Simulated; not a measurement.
A set of 12 reactions (substitution), with CCSD(T)/CBS values in kJ/mol:

```json
{"reaction": "`C=CCCl` + `O=CO` → `C=CCOC=O` + HCl", "ΔE": "15.1"}
{"reaction": "`CC(C)(C)[NH][Zr]([F])([F])[F]` + `C=CN[SiH3]` → `C=CN([SiH3])C(C)(C)C` + `[NH2][Zr]([F])([F])[F]`", "ΔE": "25.9"}
{"reaction": "`COCSC` + `[CH3][Ge]([OH])([OH])[OH]` → `C[O][Ge]([CH3])([OH])[OH]` + `COCS`", "ΔE": "57.2"}
{"reaction": "`C[SiH2]O[SiH2]F` + `[F][AlH][NH][SiH3]` → `C[N]([SiH3])[AlH][F]` + `F[SiH2]O[SiH3]`", "ΔE": "99.3"}
{"reaction": "`B/C=C(\\O)CN` + `NBO` → `NBOCN` + `B/C=C/O`", "ΔE": "27.8"}
{"reaction": "`N=C(O)[SiH3]` + `BS` → `BSC(=N)[SiH3]` + H₂O", "ΔE": "9.0"}
{"reaction": "`CSCB(N)F` + CH₃OH → `COCSC` + `NBF`", "ΔE": "68.3"}
{"reaction": "`CCCCCCCS` + `OBCl` → `SCOBCl` + `CCCCCC`", "ΔE": "53.6"}
{"reaction": "`N#C[SiH](C#N)C#N` + `BCO` → `BCOC#N` + `N#C[SiH2]C#N`", "ΔE": "86.8"}
{"reaction": "`CCC(C)(C)C(C)C` + `CC(N)N` → `CNC(C)N` + `CCC(C)(C)CC`", "ΔE": "27.5"}
{"reaction": "`CC1[SiH2][SiH2]1` + `CC(N)S` → `CSC(C)N` + `C1[SiH2][SiH2]1`", "ΔE": "-18.0"}
{"reaction": "`C[O][Ge][Cl]` + `CCCCO` → `CCCCOC` + `[OH][Ge][Cl]`", "ΔE": "-14.8"}
```

Computed with an electronic-structure code on PBE0-D4/def2-TZVP structures; ΔE is electronic, products minus reactants. CCSD(T)/CBS adds triple-zeta CCSD(T) − MP2 to the extrapolated MP2 energy (def2 sets, frozen cores). This one scheme is used for every species. Double bonds are as drawn, so ΔE can hold a change between cis and trans. Functionals use def2-TZVPP. B3LYP here is the variant with VWN-RPA as its local correlation; programs differ in this. Elements past krypton have def2 core potentials. For Ge, Zr outer-core shells are correlated without core-valence functions, which leaves a few kJ/mol of doubt a bond. Scalar relativity is left out up to krypton. Each species was taken in one conformer, which may not be the lowest. Close contacts that the SMILES don't draw, and that count in the energies: O···B 1.68 Å in `BCO`.

(1) Give the mean, mean absolute and largest difference (level minus CCSD(T)/CBS, kJ/mol) for: PBE-D4, PBE0-D4, B3LYP-D4, ωB97X-V, ωB97M-V, B2PLYP, PBE, B3LYP, MP2/def2-TZVPP, SCS-MP2/def2-TZVPP, CCSD/def2-TZVPP, SCS-MP2/def2-QZVPP, MP2/CBS(def2), CCSD/CBS(def2). (An estimate is asked.)

The largest T1 diagnostic in the set is 0.017, for `[NH2][Zr]([F])([F])[F]` (customary mark 0.02).

CCSD(T)/CBS is a level of theory with its own doubt, and the functionals carry their triple-zeta basis error, so these figures describe this set and don't rank the functionals.

Answers

(1) The calculation gave: 
| level | mean | mean absolute | largest |
| --- | --- | --- | --- |
| PBE-D4 | -2.7 | 4.9 | -13.3 |
| PBE0-D4 | -1.7 | 3.9 | -16.5 |
| B3LYP-D4 | -4.5 | 6.6 | -21.5 |
| ωB97X-V | -3.1 | 6.1 | 18.2 |
| ωB97M-V | -1.2 | 3.7 | 14.2 |
| B2PLYP | -2.2 | 5.9 | 14.5 |
| PBE | -2.2 | 6.7 | 15.4 |
| B3LYP | -3.8 | 9.6 | -24.6 |
| MP2/def2-TZVPP | 1.5 | 1.9 | 9.1 |
| SCS-MP2/def2-TZVPP | -0.7 | 2.8 | 5.9 |
| CCSD/def2-TZVPP | -1.2 | 4.2 | 11.5 |
| SCS-MP2/def2-QZVPP | -0.1 | 1.5 | -2.8 |
| MP2/CBS(def2) | 2.6 | 4.3 | 9.6 |
| CCSD/CBS(def2) | -0.1 | 1.9 | -6.0 |

Wall times of runs on species here (2 to 26 atoms): PBE-D4/def2-TZVPP single point (47 runs), 0.25 to 13 s each on 2 to 6 threads, plus one NVIDIA H100 GPU for 9 of the runs; B3LYP-D4/def2-TZVPP single point (47 runs), 0.25 to 13 s each on 2 to 6 threads, plus one NVIDIA H100 GPU for 9 of the runs; B97M-V/def2-TZVPP single point (37 runs), 0.55 to 17 s each on 2 to 6 threads, plus one NVIDIA H100 GPU for 6 of the runs; MP2/def2-QZVPP single point (35 runs), 3.4 to 49 s each on 2 to 6 threads, plus one NVIDIA H100 GPU for 9 of the runs; PBE0-D4/def2-TZVP relaxation (47 runs), 0.65 s to 4 min each on 2 to 6 threads, plus one NVIDIA H100 GPU for 10 of the runs; PBE0-D4/def2-TZVP vibrational analysis (31 runs), 0.8 s to 4.7 min each on 2 to 4 threads, plus one NVIDIA H100 GPU for one of the runs. They ran on various AMD EPYC, Arm Neoverse and Intel Xeon processors (where recorded). Some hosts and some GPUs were shared, and the program was a development build.
